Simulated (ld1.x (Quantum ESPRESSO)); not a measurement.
# Which change was made? (Sn, PAW)

Sn (Z = 50), PAW, made with ld1.x (Quantum ESPRESSO) 7.5 (LDA (PZ), fully relativistic). Core [Kr] 4d10, reference 5s2 5p2. Waves: 5s (bound): rcut 1.90, rcutus 2.25 bohr; 5s channel at 1.05 Ry: rcut 1.90, rcutus 2.25 bohr; 5p (bound): rcut 2.50, rcutus 2.70 bohr; 5p channel at 1.85 Ry: rcut 2.50, rcutus 2.70 bohr; 5d channel at 0.1 Ry: rcut 2.85, rcutus 3.20 bohr; 5d channel at 1.7 Ry: rcut 2.85, rcutus 3.20 bohr. Local part: all-electron potential smoothed inside 2.50 bohr (lloc = -1). Core correction: a·sin(br)/r model core inside 2.30 bohr. Augmentation charge: PSQ, inside the norm-conserving radii.

Open shells are filled in proportion to 2j + 1 (rel_dist='average').

Cutoffs, loose and tight: the cutoffs (Ry, on a coarse ladder) from which the occupation-weighted sum of valence levels, in a spherical-Bessel basis at the reference potential, stays within 10 and 1 mRy of its value at 400 Ry. They do not see the model core or the augmentation charge, which bear on the density cutoff. Test errors are all-electron minus pseudo excitation energies from the reference, over the configurations 5s2 5p1; 5s2 5p0; 5s1 5p0; 5s2 5p2.3; 5s1 5p2; 5s2 5p1.5; 5s1 5p3; variants that change the core or the reference have their own tests.

The base gives: outcome: generated; bound ghosts: not determined; largest test error (meV): -410.

Question: After one change the result is: outcome: generated; bound ghosts: not determined; largest test error (meV): -133. Which change was it?
A. all radii but the core radius scaled by about 1.15 (s 2.60, p 3.12, d 3.68 bohr, rcut 2.18/2.88/3.28); local potential all-electron potential smoothed inside 2.88 bohr (lloc = -1)
B. reference 5s2 5p0
C. type RRKJ; waves now 5s (bound): rc 2.25 bohr; 5p (bound): rc 2.70 bohr; 5d channel at 0.1 Ry: rc 3.20 bohr; local potential the d channel

Answer: B. The others give: all radii but the core radius scaled by about 1.15 (s 2.60, p 3.12, d 3.68 bohr, rcut 2.18/2.88/3.28); local potential all-electron potential smoothed inside 2.88 bohr (lloc = -1) → outcome: failed: new_paw_hamiltonian: negative rho | type RRKJ; waves now 5s (bound): rc 2.25 bohr; 5p (bound): rc 2.70 bohr; 5d channel at 0.1 Ry: rc 3.20 bohr; local potential the d channel → outcome: failed: compute_phi: phi has nodes before r_c.

Cost: 4 timed runs behind this (2 unconverged or failed) lasted 0.61 to 4.7 s of wall time each, on one thread (processor not recorded).
